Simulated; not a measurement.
Results of a calculation; reference values are marked as such.
Q: Coherent X-ray form factor from a spherical all-electron density. Level of theory: Dirac Kohn-Sham, exchange-only PBE, spin-unpolarised, spherical densities, finite nucleus; Fermi nuclear charge, rms radius of each element as measured or else 0.836 A^(1/3) + 0.57 fm (a radial shooting solver on a logarithmic mesh with Libxc functionals).

sin(theta)/lambda (1/angstrom),f0 (electrons)
0.05,56.938
0.1,56.752
0.15,56.444
0.2,56.017
0.25,55.475
0.3,54.823
0.4,53.214
0.5,51.246
0.6,48.986
0.8,43.885
1,38.491
1.25,32.086
1.5,26.639
2,19.292

The species is in the configuration that NIST lists as its ground one. Which atom or ion scatters so?

A: The californium ion Cf41+, [Kr] 4d10 4f11. Extrapolating in s^2 from the first two rows gives f0(0) = 57.0, near the electron count 57; among species with that count, the fall with angle is slower the higher Z, and the table is that of Z = 98; from so few rows the species is fixed only to a neighbour or two.

Run time: the run behind this took 0.12 s of wall time on one thread (processor not recorded).
